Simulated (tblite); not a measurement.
C₅H₉N₂S (charge +1).
SMILES with atom numbers: `[CH3:1][CH2:2][c:3]1[cH:4][s:5][n:6][n+:7]1[CH3:8]` (hydrogens: H9, H10, H11 on C1; H12, H13 on C2; H14 on C4; H15, H16, H17 on C8)

Structure used (GFN2-xTB), in Å, numbered top down from 1:
```xyz
17
C5H9N2S angstrom
C      1.9463   -0.5286    0.3074
C      1.0169    0.0452   -0.7700
C     -0.1494    0.7246   -0.1488
C     -0.2387    2.0378    0.2449
S     -1.7574    2.3099    0.9697
N     -2.2072    0.7966    0.7530
N     -1.3002    0.0796    0.1717
C     -1.5934   -1.3014   -0.0951
H      1.4314   -1.2441    0.9430
H      2.7787   -1.0341   -0.1717
H      2.3439    0.2652    0.9334
H      0.6791   -0.7539   -1.4300
H      1.5720    0.7705   -1.3650
H      0.5026    2.8034    0.1329
H     -2.5768   -1.5225    0.3158
H     -0.8495   -1.9486    0.3693
H     -1.6052   -1.4875   -1.1704
```

Computed values, GFN2-xTB/tblite, gas phase, harmonic and unscaled. Errors from tens to a few hundred cm⁻¹ against measured bands are possible. One conformer, not necessarily the lowest.

Harmonic wavenumbers (cm⁻¹): 70.9, 128.2, 138.4, 183.6, 225.5, 293.8, 342.1, 383.3, 500.2, 572.1, 618.8, 676.0, 788.3, 793.6, 828.7, 857.3, 945.5, 1002.1, 1047.5, 1061.4, 1067.1, 1076.7, 1100.1, 1172.4, 1220.2, 1292.3, 1348.8, 1374.4, 1391.0, 1411.3, 1416.8, 1422.0, 1460.6, 1482.5, 1488.1, 1509.8, 3004.9, 3007.2, 3015.5, 3022.2, 3051.7, 3057.5, 3062.0, 3073.4, 3178.6.

A = 2956, B = 1427, C = 1051 MHz; mass 129.049 u (most abundant isotopes); point group C1, symmetry number 1.

Task: What is the zero-point energy?

Result: Half the sum of the wavenumbers: 30082 cm⁻¹ = 86.01 kcal/mol.

Task: Give the ideal-gas entropy at 400 K and 1 bar in the rigid-rotor, harmonic-oscillator model (classical rotation).

Result: Translation 41.96, rotation 29.55, vibration 29.93: S = 101.4 cal/(mol K).

Task: And Cp and H(400 K) − H(0)?

Result: Cp = 41.89 cal/(mol K), of which vibrations give 33.94 (their classical limit is 45 R = 89.4); H(400 K) − H(0) = 9.74 kcal/mol without the zero-point energy, 6.56 from vibrations.

Task: How do the functions run with temperature in this model?

Result: 
| T (K) | S (cal/(mol K)) | Cp (cal/(mol K)) | H − H(0) (kcal/mol) | G − H(0) (kcal/mol) | ln q(vib) |
| --- | --- | --- | --- | --- | --- |
| 100 | 65.7 | 16.0 | 1.13 | -5.43 | 0.91 |
| 200 | 79.3 | 24.1 | 3.14 | -12.72 | 2.78 |
| 300 | 90.7 | 33.0 | 5.99 | -21.23 | 4.77 |
| 500 | 111.7 | 49.7 | 14.33 | -41.50 | 8.89 |
| 800 | 138.9 | 66.0 | 31.92 | -79.21 | 15.07 |
| 1000 | 154.4 | 73.0 | 45.85 | -108.58 | 18.99 |

q(vib) and H(0) count from the zero-point level.

Task: Which modes carry the vibrational entropy at 400 K?

Result: 70.9 cm⁻¹: 4.71; 128.2 cm⁻¹: 3.54; 138.4 cm⁻¹: 3.39; 183.6 cm⁻¹: 2.85; 225.5 cm⁻¹: 2.46; 293.8 cm⁻¹: 1.97 cal/(mol K); the other 39 give 11.01 together.

Task: What must be added to the electronic energy to get the Gibbs energy at 400 K and 1 bar?

Result: ZPE + [H(400 K) − H(0)] − T·S = 86.01 + 9.74 − 40.58 = 55.17 kcal/mol.

Task: Blend soft modes into free rotors: weight 1/[1 + (100 cm⁻¹/ν̃)⁴] for the oscillator and the rest for a rotor with moment μB/(μ + B), μ = h/(8π²ν), B = 10⁻⁴⁴ kg m². What vibrational entropy results?

Result: 28.64 cal/(mol K) in place of 29.93, which changes −T·S at 400 K by +0.52 kcal/mol.

Hindered rotation and anharmonicity are outside this model. Other conformers, if any are populated, would add a mixing term that is left out. The structure is chiral; the term R ln 2 for an equal mix with its mirror image is left out.

The run took 0.58 s on INTEL XEON PLATINUM 8581C at 2.10 GHz, one thread, no GPU, shared host with 80 logical CPUs at a one-minute load of 23. The figure is for the frequency step alone.

Hardware used: one thread of Intel Xeon Platinum 8581C. The machine was shared with other jobs.
